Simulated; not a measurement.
Isoelectronic series with 38 electrons, each ion in its NIST ground configuration. Method: Dirac Kohn-Sham, PBE, spin-unpolarised, spherical densities, point nucleus; open shells fill j = l - 1/2 first; computed with a radial shooting solver on a logarithmic mesh with Libxc functionals. Total energies (hartree) and orbital eigenvalues (eV) (* marks an orbital that is empty in some or all of the ions):

ion    configuration  E (hartree)     5p1/2*     5s1/2*     4d5/2*      4d3/2      4p3/2
Ag9+        [Kr] 4d2  -5293.49098   -99.6619  -112.0917  -155.2629  -156.2777  -213.2243
Cs17+       [Kr] 4d2   -7679.3165  -276.2091  -297.9702  -426.2126  -429.5006  -516.5381
Eu25+       [Kr] 4d2  -10565.9819  -530.9426  -562.4458  -809.9651  -817.7290  -934.4814
Lu33+       [Kr] 4d2  -13985.8313  -865.7214  -907.5699  -1304.704  -1320.223  -1466.896
Au41+       [Kr] 4d2  -17982.6284  -1284.484  -1337.472  -1910.033  -1937.905  -2115.020
Fr49+       [Kr] 4d2  -22616.3999  -1793.096  -1858.266  -2626.088  -2672.498  -2880.805
Am57+       [Kr] 4d2  -27972.1387  -2399.925  -2478.676  -3453.258  -3526.265  -3766.695
Lr65+       [Kr] 4d2  -34176.4452  -3117.150  -3211.420  -4392.019  -4501.874  -4775.506

Run times: 8 timed runs behind this needed 0.13 to 0.25 s of wall time each (median 0.16 s), on one thread (processor not recorded).
